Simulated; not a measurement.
As V, 29 electrons, occupied as [Ne] 3s2 3p5.75 3d10 4s1 4d0.25 (fractional occupations, a model configuration). Calculated with a radial shooting solver on a logarithmic mesh with Libxc functionals: scalar-relativistic Kohn-Sham, B86b exchange with PBE correlation, spin-polarised, spherical densities, finite nucleus; open shells are filled with parallel spins first; Fermi nuclear charge, rms radius 4.0968 fm.

Unscreened Slater integrals over Kohn-Sham orbitals (cm^-1). They are taken over the spin-up orbitals.

integral    value
F0(4d,4d)   79904
F2(4d,4d)   41889
F4(4d,4d)   28035
F0(4d,4s)   92845
G2(4d,4s)   35609
F0(4d,3d)  106500
F2(4d,3d)   19379
F4(4d,3d)  8579.7
G0(4d,3d)  7824.6
G2(4d,3d)  8054.1
G4(4d,3d)  5869.5
F0(4d,3p)  106930
F2(4d,3p)   17563
G1(4d,3p)  6595.9
G3(4d,3p)  5334.1
F0(4s,4s)  119270
F0(4s,3d)  150070
G2(4s,3d)   15167
F0(4s,3p)  151370
G1(4s,3p)   11220
F0(3d,3d)  305160
F2(3d,3d)  144500
F4(3d,3d)   90562
F0(3d,3p)  312400
F2(3d,3p)  149400
G1(3d,3p)  182110
G3(3d,3p)  112130
F0(3p,3p)  322760
F2(3p,3p)  161660

Derived for the open shells (J is the average intra-shell exchange parameter used in DFT+U). 3p: J = F2/5 = 32330 cm^-1. 4d: Racah B = F2/49 - 5 F4/441 = 537.0 cm^-1, C = 35 F4/441 = 2225 cm^-1, C/B = 4.14, F4/F2 = 0.669, J = (F2 + F4)/14 = 4995 cm^-1.

Timing: the calculation behind this took 0.2 s (wall time) on one thread (processor not recorded).
